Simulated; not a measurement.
Reactions of CH₅BSeSi, SMILES `BC1[SiH2][Se]1`.

Calculated with an electronic-structure code (gas phase, PBE0-D4/def2-TZVP geometries, no zero-point term in ΔE). CBS: MP2 limit from def2 TZ/QZ plus the TZ coupled-cluster correction, frozen cores. This one scheme is used for every species, atoms too. Double bonds are as drawn, so ΔE can hold a change between cis and trans. DFT in def2-TZVPP. No spin–orbit coupling; open shells (•) take unrestricted orbitals. Spin–orbit coupling would lower the free atoms: a little for B, C, Si; clearly for Se. Bonds to Ge, Se are less sure, by a few kJ/mol each and by 10 to 20 or more in all where they break to atoms, as the def2 sets lack core-valence functions. Scalar relativity is left out up to krypton. Each species was taken in one conformer, which may not be the lowest. Close contacts that the SMILES don't draw, and that count in the energies: Se···B 2.27 Å in `BC(N)=[Se]`.

```csv
reaction,CCSD/CBS(def2) (kJ/mol),PBE-D4 (kJ/mol),CCSD(T)/CBS(def2) (kJ/mol)
`BC1[SiH2][Se]1` + `[CH3][AlH][AlH][F]` → `[BH2][AlH][AlH][CH3]` + `FC1[SiH2][Se]1`,367,332,366
`BC1[SiH2][Se]1` + `O[SiH2]F` → `BO[SiH2]F` + `C1[SiH2][Se]1`,-94,-83,-91
`BC1[SiH2][Se]1` + `C/C(F)=C\F` → `B/C=C(/C)F` + `FC1[SiH2][Se]1`,12,4,11
`BC1[SiH2][Se]1` + `O[SiH](F)F` → `B[SiH](O)F` + `FC1[SiH2][Se]1`,346,314,346
`BC1[SiH2][Se]1` + H–F → `FC1[SiH2][Se]1` + BH₃,154,146,157
`BC1[SiH2][Se]1` + `C[SiH](N)Cl` → `BN[SiH](C)Cl` + `C1[SiH2][Se]1`,-94,-89,-93
`BC1[SiH2][Se]1` + `[OH][GeH2][F]` → `B[O][GeH2][F]` + `C1[SiH2][Se]1`,-99,-89,-96
`BC1[SiH2][Se]1` + `CC(=O)O` → `BOC(C)=O` + `C1[SiH2][Se]1`,-69,-56,-67
`BC1[SiH2][Se]1` → B• + C• + 5 H• + Se• + Si•,2975,3070,3023
`BC1[SiH2][Se]1` + `NC(F)=[Se]` → `BC(N)=[Se]` + `FC1[SiH2][Se]1`,35,13,31
```

Largest T1 diagnostic: 0.018, for `BC(N)=[Se]`.

Wall times of runs on species here (2 to 12 atoms): PBE-D4/def2-TZVPP single point (21 runs), 0.2 to 3.8 s each on 2 to 4 threads; PBE0-D4/def2-TZVP vibrational analysis (19 runs), 1.2 s to 3.4 min each on 2 to 4 threads, plus one NVIDIA H100 GPU for one of the runs. They ran on various AMD EPYC, Arm Neoverse and Intel Xeon processors (where recorded). Some hosts and some GPUs were shared with other jobs. The program was a development build.
